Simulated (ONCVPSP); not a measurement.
**Cutoff test, silicon, ONCV**

| Property | Result |
| --- | --- |
| Element | silicon |
| Generator | ONCVPSP 4.0.1 |
| Type | optimised norm-conserving Vanderbilt (ONCV) |
| Functional | LDA (Perdew-Zunger) |
| Relativity | scalar-relativistic |
| Frozen core | [Ne] |
| Valence charge | 4 |
| Reference configuration | 3s2 3p2 |
| Partial waves | 3s: rc 1.40 bohr, ncon 4, nbas 8, qcut 3.8 1/bohr, 2 projectors, debl 1.4 Ha; 3p: rc 2.40 bohr, ncon 4, nbas 8, qcut 3.8 1/bohr, 1 projector; d scattering state at 0.29 Ha: rc 2.20 bohr, ncon 4, nbas 9, qcut 4.6 1/bohr, 1 projector |
| Local potential | polynomial inside 1.25 bohr (lpopt 5, dvloc0 0 Ha) |
| Core correction | Teter function, fcfact 5.75, rcfact 1.35 |

Q: For each optimised wave give the share of its norm inside rc, the residual kinetic energy above qcut (Ha) and the cutoffs (Ha) for errors of 10, 1, 0.1 and 0.01 mHa per electron.

A:

| wave | norm inside rc | residual KE | 10 mHa | 1 mHa | 0.1 mHa | 0.01 mHa |
| --- | --- | --- | --- | --- | --- | --- |
| 3s | 0.172 | 1.5e-03 | 4.9 | 8.1 | 70.7 | 92.5 |
| s projector 2 | 0.138 | 1.6e-02 | 14.5 | 96.0 | 119.7 | 153.2 |
| 3p | 0.439 | 8.7e-06 | 2.1 | 3.3 | 4.2 | 6.6 |
| d projector 1 | 0.351 | 2.6e-04 | 6.3 | 8.9 | 17.1 | 60.0 |

The occupied waves need 8.1 Ha and 71 Ha for 1 and 0.1 mHa. The cutoffs count occupied waves only; projector 2 of the s channel, the hardest unoccupied one, needs 96 Ha at the loose tolerance. Note: no bound ghost flagged; GHOST(+) flagged for s at 90.6 eV.

The ONCVPSP run behind this took 2 s of wall time on one thread (processor not recorded).
